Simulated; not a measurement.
Reactions of C2H7BO, SMILES `CCBO`.

Gas-phase electronic energies from the program, PBE0-D4/def2-TZVP geometries. CCSD(T)/CBS adds triple-zeta CCSD(T) − MP2 to the extrapolated MP2 energy (def2 sets, frozen cores). This one scheme is used for every species. DFT in def2-TZVPP. def2 core potentials past Kr. For Sn outer-core shells are correlated without core-valence functions, which leaves a few kJ/mol of doubt a bond. Each species was taken in one conformer, which may not be the lowest.

```csv
reaction,MP2/CBS(def2) (kJ/mol),r2SCAN-D4 (kJ/mol),PBE-D4 (kJ/mol),ωB97X-V (kJ/mol),CCSD(T)/CBS(def2) (kJ/mol)
`CCBO` + `Cl[SiH2][SnH3]` → `[CH3][SnH2][SiH2]Cl` + `CBO`,-51,-41,-40,-37,-45
`CCBO` + `CNBCl` → `CCN(C)BCl` + `BO`,52,60,58,55,53
`CCBO` + `OCF` → `OBOCF` + `CC`,-134,-136,-128,-134,-133
`CCBO` + `CCC(C)Cl` → `CC(C)C(C)Cl` + `CBO`,-19,-16,-13,-15,-17
`CCBO` + HCl → `OBCCl` + CH₄,-4,-10,-10,-5,-3
`CCBO` + CH₃NH₂ → `CCBNC` + H₂O,-17,-10,-14,-8,-15
`CCBO` + NH₃ → `NBO` + `CC`,-119,-123,-118,-119,-117
`CCBO` + H₂O → `OBO` + `CC`,-138,-146,-138,-142,-137
`CCBO` + `C=CS` → `C=CSCC` + `BO`,26,34,32,34,32
`CCBO` + `[CH3][Al]([F])[F]` → `[CH3][Al]([F])[BH]O` + `CCF`,326,304,285,293,308
```

Largest T1 diagnostic: 0.014, for `BO`.

Wall times of runs on species here: PBE0-D4/def2-TZVP vibrational analysis (20 runs), 0.8 s to 4 min each. They ran on 2 to 4 threads of various AMD EPYC, Arm Neoverse and Intel Xeon processors (where recorded). Some shared hosts; development build.
